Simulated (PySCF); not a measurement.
C$_{2}$ClO$_{2}$Pt (SMILES [O+]#[C-]->[Pt+]([Cl])<-[C-]#[O+]), charge +1, singlet, geometry from GFN2-xTB (such geometries of metal compounds can be far from the true shape) (the multiplicity is a formal guess) (core potentials on Pt).

The PySCF input:
```python
from pyscf import gto, scf, dft

mol = gto.M(
    atom='''
Pt   -0.10034915   -0.07823285    0.00708963
Cl   -1.70230998   -1.32713188    0.12026756
O     0.41165848    2.55148831   -1.39841969
C     0.31507625    1.58271118   -0.84308924
O     2.68810317   -0.13489407    1.17942270
C     1.67965885   -0.02760278    0.70216196
''',
    basis='def2-sv(p)',
    ecp={'Pt': 'def2-sv(p)'},
    charge=1,
    verbose=4,
)

mf = dft.RKS(mol)
mf.xc = 'b3lyp5'
mf = mf.density_fit(auxbasis='def2-universal-jkfit')
mf.kernel()
```

### Question
Give the Mulliken (on the basis functions themselves) charges in atom order at the level DF-B3LYP5/def2-SV(P) (PySCF).

### Answer
Pt1 0.51, Cl2 -0.01, O3 0.13, C4 0.12, O5 0.13, C6 0.12

### Question
Give the nuclear repulsion energy at the level DF-B3LYP5/def2-SV(P).

### Answer
324.6359 Eh

### Question
What is the computed number of basis functions (DF-B3LYP5/def2-SV(P))?

### Answer
99

### Question
Estimate the HOMO energy that DF-B3LYP5/def2-SV(P) returns for this input.

### Answer
-13.79 eV

### Question
Estimate the total energy that DF-B3LYP5/def2-SV(P) returns for this input.

### Answer
-805.4246 Eh

### Question
Give the HOMO-LUMO gap at the level DF-B3LYP5/def2-SV(P).

### Answer
3.69 eV
